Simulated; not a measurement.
CeO2 (SMILES [O]=[Ce]=[O]), singlet, at a GFN2-xTB geometry (such geometries of metal compounds can be far from the true shape) (core potentials on Ce).

Input for the program:
Input:
```yaml
crystal:
  periodic: [false, false, false]
  atoms:
    - {symbol: Ce, position_ang: [-0.16924966, 0.08770245, -0.18012469]}
    - {symbol: O, position_ang: [1.87597302, -0.06772443, -0.41145043]}
    - {symbol: O, position_ang: [-0.64891296, -0.56811834, 1.71735447]}
basis:
  gaussian:
    orbitals: def2-TZVP
hamiltonian:
  xc: hf
```

### Question
Predict the total energy from HF/def2-TZVP run with an electronic-structure code.

### Answer
-1246.646740 Ry

### Question
What is the computed number of basis functions (HF/def2-TZVP)?

### Answer
155

### Question
Roughly what does it cost on one core?

### Answer
very roughly 11 core-seconds.
